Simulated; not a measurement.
Results of a calculation; reference values are marked as such.
Lu+, 70 electrons, occupied as [Xe] 4f14 6s2.

Code: a radial shooting solver on a logarithmic mesh with Libxc functionals. Model: scalar-relativistic Kohn-Sham, PBE, spin-polarised, spherical densities, finite nucleus; Fermi nuclear charge, rms radius 5.37 fm.

Energy parts (hartree):
total: -14561.2775
kinetic: 15906.2048
electron-nucleus: -35856.6142
Hartree: 5689.0000
exchange-correlation: -299.8681

Orbitals (lengths in bohr, moments of r in powers of bohr; r(90%) holds 90 % of the orbital's charge):
[
 {"orbital": "1s", "occ.": "2", "eigenvalue (hartree)": "-2323.819", "<r^2>": "0.0005122", "<r^4>": "7.073e-07", "<r>": "0.01932", "r(90%)": "0.0351"},
 {"orbital": "2s", "occ.": "2", "eigenvalue (hartree)": "-395.8613", "<r^2>": "0.007920", "<r^4>": "0.0001081", "<r>": "0.08184", "r(90%)": "0.127"},
 {"orbital": "2p", "occ.": "6", "eigenvalue (hartree)": "-348.3572", "<r^2>": "0.006494", "<r^4>": "0.00008345", "<r>": "0.07292", "r(90%)": "0.119"},
 {"orbital": "3s", "occ.": "2", "eigenvalue (hartree)": "-89.96168", "<r^2>": "0.05168", "<r^4>": "0.004024", "<r>": "0.2126", "r(90%)": "0.312"},
 {"orbital": "3p", "occ.": "6", "eigenvalue (hartree)": "-75.70024", "<r^2>": "0.05225", "<r^4>": "0.004285", "<r>": "0.2123", "r(90%)": "0.318"},
 {"orbital": "3d", "occ.": "10", "eigenvalue (hartree)": "-58.56247", "<r^2>": "0.04344", "<r^4>": "0.003332", "<r>": "0.1925", "r(90%)": "0.299"},
 {"orbital": "4s", "occ.": "2", "eigenvalue (hartree)": "-18.16775", "<r^2>": "0.2580", "<r^4>": "0.09685", "<r>": "0.4780", "r(90%)": "0.687"},
 {"orbital": "4p", "occ.": "6", "eigenvalue (hartree)": "-13.48748", "<r^2>": "0.2936", "<r^4>": "0.1291", "<r>": "0.5079", "r(90%)": "0.739"},
 {"orbital": "4d", "occ.": "10", "eigenvalue (hartree)": "-7.37796", "<r^2>": "0.3482", "<r^4>": "0.1981", "<r>": "0.5476", "r(90%)": "0.823"},
 {"orbital": "5s", "occ.": "2", "eigenvalue (hartree)": "-2.57055", "<r^2>": "1.538", "<r^4>": "3.528", "<r>": "1.169", "r(90%)": "1.69"},
 {"orbital": "5p", "occ.": "6", "eigenvalue (hartree)": "-1.48535", "<r^2>": "2.180", "<r^4>": "7.476", "<r>": "1.384", "r(90%)": "2.04"},
 {"orbital": "4f", "occ.": "14", "eigenvalue (hartree)": "-0.67905", "<r^2>": "0.6889", "<r^4>": "1.420", "<r>": "0.7212", "r(90%)": "1.24"},
 {"orbital": "6s", "occ.": "2", "eigenvalue (hartree)": "-0.40604", "<r^2>": "11.99", "<r^4>": "216.3", "<r>": "3.265", "r(90%)": "4.74"},
 {"orbital": "5d", "occ.": "0", "eigenvalue (hartree)": "-0.33762", "<r^2>": "6.736", "<r^4>": "88.18", "<r>": "2.367", "r(90%)": "3.79"},
 {"orbital": "6p", "occ.": "0", "eigenvalue (hartree)": "-0.24109", "<r^2>": "20.14", "<r^4>": "616.7", "<r>": "4.226", "r(90%)": "6.18"}
]

The highest occupied level is 6s at -11.049 eV. The electron density at the nucleus is 1.177e+06 e/bohr^3 (large components only). For comparison, the ionisation energy in NIST's Atomic Spectra Database is 14.13 eV (semi-empirical). In exact Kohn-Sham theory the highest level is minus the ionisation energy, but local and semilocal functionals leave it too shallow, through self-interaction and a potential that decays too fast; potentials with the right tail come closer.

Cost: the run behind this needed 0.25 s of wall time on one thread (processor not recorded).
